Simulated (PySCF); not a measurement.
**Radial density of At⁶⁸⁺ (astatine, charge +68)**

UHF, [Ne] 3s2 3p5, 2P determinant. All numbers are calculated (PySCF 2.14, the spin-free X2C one-electron Hamiltonian (Gaussian nucleus), in an uncontracted even-tempered set (17 s from 21 bohr⁻², ratio 2.5; 13 p from 27 bohr⁻², ratio 2.5; 4 d from 110 bohr⁻², ratio 2.7; 4 f from 160 bohr⁻², ratio 2.7)).

| r (bohr) | 4πr²ρ (e/bohr) | 4πr²(ρα − ρβ) |
| --- | --- | --- |
| 0.0197 | 102.6 | 1.9645 |
| 0.0332 | 133.1 | 3.1882 |
| 0.0559 | 130.9 | 0.8666 |
| 0.0940 | 54.94 | 2.3652 |
| 0.158 | 56.64 | 7.7446 |
| 0.266 | 7.258 | 1.0562 |
| 0.447 | 0.03214 | 0.0044 |

Densities and radii are taken from the X2C orbitals without a picture-change correction, which distorts them close to the nucleus.

Spin-orbit coupling, absent here, splits the open shell strongly.
